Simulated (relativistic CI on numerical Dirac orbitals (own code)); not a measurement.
Level scheme of Am XXXVI

Calculated at this level of theory: Dirac-Coulomb-Breit CI, KLI orbitals optimised for each configuration, model QED (radiative potential, 1s self-energy scaled to tabulated hydrogen-like ionisation energies), unscaled Slater integrals (own radial code, finite nucleus).

Configurations in the expansion (outside the closed core [Kr]): 4d¹⁰4f¹⁴, 4d¹⁰4f¹³5s, 4d¹⁰4f¹²5s², 4d¹⁰4f¹³5p, 4d¹⁰4f¹²5s5p, 4d¹⁰4f¹³5d, 4d¹⁰4f¹²5p², 4d¹⁰4f¹²5s5d, 4d⁹4f¹⁴5s, 4d⁹4f¹³5s², 4d¹⁰4f¹²5p5d, 4d¹⁰4f¹³5f, 4d⁹4f¹³5s5p, 4d¹⁰4f¹³6s, 4d⁹4f¹⁴5p, 4d¹⁰4f¹²5d². Levels of other configurations are missing.

```
No.  Configuration  Term  J  E (10³ cm⁻¹)    %  Next component (%)  Landé g           jj configuration (%)
  1       4d¹⁰4f¹⁴    ¹S  0           0.0  100                                                closed (100)
  2     4d¹⁰4f¹³5s   ³F°  4        1568.9  100                        1.245               4f7/2^7 5s (100)
  3     4d¹⁰4f¹³5s   ¹F°  3        1576.4   51              49 ³F°    1.035               4f7/2^7 5s (100)
  4     4d¹⁰4f¹³5s   ³F°  2        1682.0  100                        0.660       4f5/2^5 4f7/2^8 5s (100)
  5     4d¹⁰4f¹³5s   ³F°  3        1688.5   51              49 ¹F°    1.037       4f5/2^5 4f7/2^8 5s (100)
  6     4d¹⁰4f¹³5p    ³D  3        2176.0   58               28 ³F    1.206            4f7/2^7 5p1/2 (100)
  7     4d¹⁰4f¹³5p    ³G  4        2182.2   43               34 ¹G    1.075            4f7/2^7 5p1/2 (100)
  8     4d¹⁰4f¹³5p    ³G  3        2290.9   75               18 ¹F    0.815    4f5/2^5 4f7/2^8 5p1/2 (100)
  9     4d¹⁰4f¹³5p    ³F  2        2301.1   42               33 ¹D    0.892    4f5/2^5 4f7/2^8 5p1/2 (100)
 10     4d¹⁰4f¹³5p    ³G  5        2927.2  100                        1.195            4f7/2^7 5p3/2 (100)
 11     4d¹⁰4f¹³5p    ¹D  2        2928.8   52               46 ³D    1.064             4f7/2^7 5p3/2 (99)
 12     4d¹⁰4f¹³5p    ¹F  3        2941.3   43               38 ³D    1.133            4f7/2^7 5p3/2 (100)
 13     4d¹⁰4f¹³5p    ³F  4        2954.5   72               24 ¹G    1.176            4f7/2^7 5p3/2 (100)
 14     4d¹⁰4f¹³5p    ³D  1        3025.9  100                        0.491    4f5/2^5 4f7/2^8 5p3/2 (100)
 15     4d¹⁰4f¹³5p    ³G  4        3046.3   53               42 ¹G    1.033    4f5/2^5 4f7/2^8 5p3/2 (100)
 16     4d¹⁰4f¹³5p    ³F  2        3055.2   56               30 ³D    0.857     4f5/2^5 4f7/2^8 5p3/2 (99)
 17     4d¹⁰4f¹³5p    ³F  3        3065.5   49               26 ¹F    0.990    4f5/2^5 4f7/2^8 5p3/2 (100)
 18    4d¹⁰4f¹²5s²    ³H  6        3210.2   94                5 ¹I    1.153                   4f7/2^6 (97)
 19    4d¹⁰4f¹²5s²    ³F  4        3224.7   60               35 ¹G    1.137                   4f7/2^6 (99)
 20    4d¹⁰4f¹²5s²    ¹D  2        3272.7   52               25 ³F    1.025                   4f7/2^6 (96)
 21    4d¹⁰4f¹²5s²    ³H  5        3318.3   99                        1.027           4f5/2^5 4f7/2^7 (99)
 22    4d¹⁰4f¹²5s²    ³F  4        3335.0   35               35 ¹G    1.025           4f5/2^5 4f7/2^7 (99)
 23    4d¹⁰4f¹²5s²    ³F  3        3339.3   99                        1.078           4f5/2^5 4f7/2^7 (99)
 24    4d¹⁰4f¹²5s²    ³P  0        3350.8   67               32 ¹S                            4f7/2^6 (93)
 25    4d¹⁰4f¹²5s²    ³P  2        3382.7   57               42 ³F    1.140           4f5/2^5 4f7/2^7 (90)
 26    4d¹⁰4f¹²5s²    ¹I  6        3394.8   94                5 ³H    1.002           4f5/2^5 4f7/2^7 (97)
 27    4d¹⁰4f¹²5s²    ³P  1        3413.0   99                        1.496           4f5/2^5 4f7/2^7 (99)
 28    4d¹⁰4f¹²5s²    ³H  4        3440.1   66               29 ¹G    0.870           4f5/2^4 4f7/2^8 (99)
 29    4d¹⁰4f¹²5s²    ¹D  2        3485.7   47               32 ³F    0.984           4f5/2^4 4f7/2^8 (93)
 30    4d¹⁰4f¹²5s²    ¹S  0        3594.8   67               32 ³P                    4f5/2^4 4f7/2^8 (93)
 31   4d¹⁰4f¹²5s5p   ⁵G°  6        3748.3   41              20 ⁵H°    1.203          4f7/2^6 5s 5p1/2 (97)
 32   4d¹⁰4f¹²5s5p   ³G°  4        3764.4   21              20 ⁵D°    1.186         4f7/2^6 5s 5p1/2 (100)
 33   4d¹⁰4f¹²5s5p   ³I°  7        3793.2   44              28 ⁵H°    1.182          4f7/2^6 5s 5p1/2 (96)
 34   4d¹⁰4f¹²5s5p   ³I°  6        3794.8   26              23 ³H°    1.113          4f7/2^6 5s 5p1/2 (96)
 35   4d¹⁰4f¹²5s5p   ³G°  5        3797.7   37              21 ³H°    1.129          4f7/2^6 5s 5p1/2 (95)
 36   4d¹⁰4f¹²5s5p   ³G°  5        3808.2   37              17 ⁵F°    1.187          4f7/2^6 5s 5p1/2 (99)
 37   4d¹⁰4f¹²5s5p   ³F°  3        3809.9   25              21 ³D°    1.077          4f7/2^6 5s 5p1/2 (98)
 38   4d¹⁰4f¹²5s5p   ³F°  4        3810.3   24              20 ³H°    1.098          4f7/2^6 5s 5p1/2 (98)
 39   4d¹⁰4f¹²5s5p   ³F°  2        3813.2   27              27 ³D°    1.050          4f7/2^6 5s 5p1/2 (96)
 40   4d¹⁰4f¹²5s5p   ³D°  1        3853.7   44              17 ³P°    0.813          4f7/2^6 5s 5p1/2 (93)
 41     4d¹⁰4f¹³5d   ³P°  2        3854.8   64              26 ³D°    1.350             4f7/2^7 5d3/2 (96)
 42   4d¹⁰4f¹²5s5p   ³F°  3        3856.8   28              23 ³D°    1.151          4f7/2^6 5s 5p1/2 (93)
 43   4d¹⁰4f¹²5s5p   ³F°  2        3858.3   25              20 ³P°    1.062          4f7/2^6 5s 5p1/2 (92)
 44   4d¹⁰4f¹²5s5p   ⁵I°  5        3860.9   28              19 ³G°    1.020  4f5/2^5 4f7/2^7 5s 5p1/2 (98)
 45     4d¹⁰4f¹³5d   ³H°  5        3873.3   50              40 ¹H°    1.030             4f7/2^7 5d3/2 (98)
```

Energies count from the lowest computed level; ° marks odd parity. Filled j subshells are mostly left out of the jj labels.

The mean weight of the leading LS term, summed over parents, in these 45 levels is 58 %, and that of the leading jj configuration (from the same eigenvectors) 98 %, so the LS labels are nominal.

At this charge energies of transitions that change n are usually good to better than 1 %, and those within a shell (Δn = 0) to a few per cent.

LS names give the leading component of a level, which can be under half, so a name can repeat, a term be missing and a line seem to break the LS rules.

Run time: the run behind this took 1.3 s of wall time on one thread (processor not recorded).
